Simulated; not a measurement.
Reactions of C7H16 (`CCCCC(C)C`).

Program: an electronic-structure code. Geometries: PBE0-D4/def2-TZVP. ΔE: electronic, gas phase. CCSD(T)/CBS is the MP2 limit (def2-TZVPP, def2-QZVPP) plus CCSD(T) − MP2 in def2-TZVPP, frozen cores. This one scheme is used for every species. Functionals use def2-TZVPP. Elements past krypton have def2 core potentials. For In outer-core shells are correlated without core-valence functions, which leaves a few kJ/mol of doubt a bond. Each species was taken in one conformer, which may not be the lowest.

```json
{"reaction": "`CCCCC(C)C` + HCl → `CC(C)CCl` + propane", "ωB97X-V (kJ/mol)": "12", "CCSD(T)/CBS(def2) (kJ/mol)": "15"}
{"reaction": "`CCCCC(C)C` + `[SH][Al]([Cl])[Cl]` → `C[S][Al]([Cl])[Cl]` + `CCCC(C)C`", "ωB97X-V (kJ/mol)": "20", "CCSD(T)/CBS(def2) (kJ/mol)": "20"}
{"reaction": "`CCCCC(C)C` + `[OH][In]([F])[SH]` → `C[O][In]([F])[SH]` + `CCCCCC`", "ωB97X-V (kJ/mol)": "68", "CCSD(T)/CBS(def2) (kJ/mol)": "74"}
{"reaction": "`CCCCC(C)C` + `NB(F)F` → `CNB(F)F` + `CCCC(C)C`", "ωB97X-V (kJ/mol)": "33", "CCSD(T)/CBS(def2) (kJ/mol)": "37"}
{"reaction": "`CCCCC(C)C` + H₂O → `CC(C)CO` + propane", "ωB97X-V (kJ/mol)": "37", "CCSD(T)/CBS(def2) (kJ/mol)": "48"}
{"reaction": "`CCCCC(C)C` + CH₃NH₂ → `CCCCNC` + propane", "ωB97X-V (kJ/mol)": "21", "CCSD(T)/CBS(def2) (kJ/mol)": "27"}
{"reaction": "`CCCCC(C)C` + `[OH][InH2]` → `CC[O][InH2]` + `CCC(C)C`", "ωB97X-V (kJ/mol)": "48", "CCSD(T)/CBS(def2) (kJ/mol)": "52"}
{"reaction": "`CCCCC(C)C` + `CC(C)CCS` → `CC(C)CCSCCC(C)C` + ethane", "ωB97X-V (kJ/mol)": "4", "CCSD(T)/CBS(def2) (kJ/mol)": "3"}
{"reaction": "`CCCCC(C)C` + HCl → `CCCCl` + `CC(C)C`", "ωB97X-V (kJ/mol)": "12", "CCSD(T)/CBS(def2) (kJ/mol)": "15"}
{"reaction": "`CCCCC(C)C` + `CC#CCC` → `CCC#CCCC` + `CCC(C)C`", "ωB97X-V (kJ/mol)": "0", "CCSD(T)/CBS(def2) (kJ/mol)": "0"}
```

Largest T1 diagnostic: 0.017, for `[OH][InH2]`.

Wall-clock times of runs on species here (2 to 33 atoms): PBE0-D4/def2-TZVPP single point (26 runs), 0.2 to 21 s each on 2 to 11 threads, plus one NVIDIA H100 GPU for 8 of the runs; PBE0-D4/def2-TZVP vibrational analysis (16 runs), 0.8 s to 5.3 min each on 2 to 4 threads. They ran on various AMD EPYC, Arm Neoverse and Intel Xeon processors (where recorded). Some hosts and some GPUs were shared, so the times are rough. The program was a development build.
